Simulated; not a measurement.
Q: Coulomb parameter of the 4f shell of the praseodymium ion Pr3+ in the model configuration [Xe] 4f0.5 5d1.5, as a second difference U = [E(n + 0.5) + E(n - 0.5) - 2 E(n)] / (0.5)^2 with all orbitals relaxed. "Bare": the charge of the atom changes with n. "Screened": the 5d shell takes up the change at fixed total charge, which measures U(4f,4f) + U(5d,5d) - 2 U(4f,5d). Calculated with a radial shooting solver on a logarithmic mesh with Libxc functionals: scalar-relativistic Kohn-Sham, SCAN, spin-unpolarised, spherical densities, finite nucleus; meta-GGA in the generalised Kohn-Sham scheme; Fermi nuclear charge, rms radius 4.8919 fm. Estimate both.

A: U(bare) = 18.913 eV, U(screened by 5d) = 5.419 eV, against the Slater integral F0(4f,4f) = 27.260 eV with frozen orbitals.

Time and hardware: 5 timed runs behind this took 0.16 to 0.18 s of wall time each (median 0.18 s), on one thread (processor not recorded).
